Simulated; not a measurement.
Reactions of CH₅FOSSi (`CS[SiH](O)F`).

Isolated molecules relaxed with PBE0-D4/def2-TZVP; ΔE leaves out vibrations. CCSD(T)/CBS is the MP2 limit (def2-TZVPP, def2-QZVPP) plus CCSD(T) − MP2 in def2-TZVPP, frozen cores. This one scheme is used for every species. DFT in def2-TZVPP. Elements past krypton have def2 core potentials. For Ge, In outer-core shells are correlated without core-valence functions, which leaves a few kJ/mol of doubt a bond. Scalar relativity is left out up to krypton. One conformer a species, not always the lowest.

```tsv
reaction	PBE0-D4 (kJ/mol)	r2SCAN-D4 (kJ/mol)
`CS[SiH](O)F` + `C[O][In]([SH])[SH]` → `CS[SiH](O)S` + `C[O][In]([F])[SH]`	117	119
`CS[SiH](O)F` + `BC(=C)C[SiH3]` → `O[SiH](F)C[SiH3]` + `BC(=C)SC`	46	43
`CS[SiH](O)F` + `[SH][GeH3]` → `O[SiH](F)[S][GeH3]` + CH₃SH	-6	-5
`CS[SiH](O)F` + H–F → `O[SiH](F)F` + CH₃SH	-85	-95
`CS[SiH](O)F` + `OC(F)CF` → `CS[SiH](O)O` + `FCC(F)F`	50	51
`CS[SiH](O)F` + `BO` → `BO[SiH](O)F` + CH₃SH	-31	-37
`CS[SiH](O)F` + `[CH3][GeH]([F])[SH]` → `CS[SiH](F)S` + `[CH3][GeH]([OH])[F]`	54	56
`CS[SiH](O)F` + `CC(F)[SiH2]F` → `O[SiH](F)[SiH2]F` + `CSC(C)F`	94	99
`CS[SiH](O)F` + `C[CH](F)[AlH2]` → `O[SiH](F)[AlH2]` + `CSC(C)F`	75	83
`CS[SiH](O)F` + `NC1=N[SiH2]S1` → `CS[SiH](N)F` + `OC1=N[SiH2]S1`	55	57
```

(1) Give the CCSD(T)/CBS values in the same order. (An estimate is asked.)

Largest T1 diagnostic: 0.016, for `C[O][In]([F])[SH]`.

Results:

(1) The program gave: 122, 46, -7, -94, 53, -43, 56, 101, 80, 56 kJ/mol.

Wall-clock times of runs on species here (2 to 14 atoms): PBE0-D4/def2-TZVPP single point (28 runs), 0.15 to 5.5 s each; CCSD(T)/def2-QZVPP single point (3 runs), 0.75 to 37 s each; PBE0-D4/def2-TZVP relaxation (28 runs), 0.76 s to 3.5 min each; CCSD(T)/def2-TZVPP single point (28 runs), 0.25 s to 6.3 min each. They ran on 2 to 4 threads of various AMD EPYC, Arm Neoverse and Intel Xeon processors (where recorded). Some hosts were shared, so the times are rough. The program was a development build.
